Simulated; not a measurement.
One start relaxed at several levels (unnamed code in def2-TZVP; correlated levels with the program's default frozen cores; the program runs unrestricted): FHSi, multiplicity 3.

```xyz
3

F      1.3259    -0.2797    -0.0046
Si    -0.0794     0.6008    -0.0061
H     -1.2465    -0.3211     0.0107
```
Charge 0, spin multiplicity 3.

CCSD(T) started from a stationary point reached with PBE0/def2-TZVP. Bonds are judged by distance (1.2 times the sum of covalent radii, 1.32 for bridging hydrogen, 1.5 where pieces are held stiffly; atoms across a flat four-ring of two O, N, S or halogen bridges, and doubly bridged s-block atoms, are not joined).

The multiplicity alone is fixed; the levels may sit in different spatial states.

| level | first stationary point | lowering from it (kcal/mol) | final structure | point group | F–Si bonds (Å) | Si–H bonds (Å) | lowest mode (cm⁻¹) | rough cost (core-s, shared machine) |
|---|---|---|---|---|---|---|---|---|
| PBE | minimum | 0.0 | same bonds | Cs | 1.627 | 1.507 | 634 | 20 |
| r2SCAN | minimum | 0.0 | same bonds | Cs | 1.608 | 1.491 | 671 | 40 |
| B3LYP (VWN5) | minimum | 0.0 | same bonds | Cs | 1.614 | 1.495 | 660 | 30 |
| PBE0 | minimum | 0.0 | same bonds | Cs | 1.606 | 1.493 | 667 | 20 |
| CCSD(T) | minimum | 0.0 | same bonds | Cs | 1.608 | 1.489 | 682 | 400 (from a pre-relaxed start) |

PBE: At this level the state lies 34.3 kcal/mol above the end found at multiplicity 1.
PBE, r2SCAN, B3LYP (VWN5), PBE0: At the end point <S²> = 2.00.
r2SCAN: At this level the state lies 28.8 kcal/mol above the end found at multiplicity 1.
B3LYP (VWN5): At this level the state lies 38.1 kcal/mol above the end found at multiplicity 1.
PBE0: At this level the state lies 33.0 kcal/mol above the end found at multiplicity 1.
CCSD(T): At this level the state lies 38.0 kcal/mol above the end found at multiplicity 1, a state with doubts of its own.
CCSD(T): At the end point <S²> of the reference = 2.01.
